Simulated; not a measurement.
`C=[C]([AlH2])[SnH3]` + `BO` → `C=[C]([AlH2])BO` + `[SnH4]`  (formal exchange of groups at a C–Sn bond)

Calculated with an electronic-structure code (gas phase, PBE0-D4/def2-TZVP geometries, no zero-point term in ΔE). CBS: MP2 limit from def2 TZ/QZ plus the TZ coupled-cluster correction, frozen cores. This one scheme is used for every species. Elements past krypton have def2 core potentials. For Sn outer-core shells are correlated without core-valence functions, which leaves a few kJ/mol of doubt a bond. One conformer a species, not always the lowest.

```tsv
species	CCSD(T)/def2-TZVPP energy (Eh)
`C=[C]([AlH2])[SnH3]`	-535.86156
`BO`	-101.75204
`C=[C]([AlH2])BO`	-421.60292
`[SnH4]`	-216.02110
```

Task: Work out ΔE.

Result: ΔE = (-421.60292) + (-216.02110) − (-535.86156) − (-101.75204) = -0.01042 Eh = -27.4 kJ/mol. CCSD(T)/CBS gives -23.0 kJ/mol.

Largest T1 diagnostic among the species: 0.014.

In def2-TZVPP, CCSD(T) changes the Hartree–Fock value by +8.9 kJ/mol (the triples alone add +1.7 kJ/mol) and MP2 changes it by +14.5 kJ/mol. The D4 term adds +3.3 kJ/mol with B3LYP and +1.8 kJ/mol with PBE0; it sums over pairs of atoms, weighted by their polarisabilities, and B3LYP, whose exchange is more repulsive, gets the larger term.

B3LYP here is the variant with VWN-RPA as its local correlation; programs differ in this.

Wall times of runs on species here (5 to 11 atoms): PBE0-D4/def2-TZVPP single point (4 runs), 0.6 to 2.8 s each; CCSD(T)/def2-TZVPP single point (4 runs), 2.5 s to 2 min each. They ran on 2 to 4 threads of various AMD EPYC, Arm Neoverse and Intel Xeon processors (where recorded). Some hosts were shared, so the times are rough. The program was a development build.
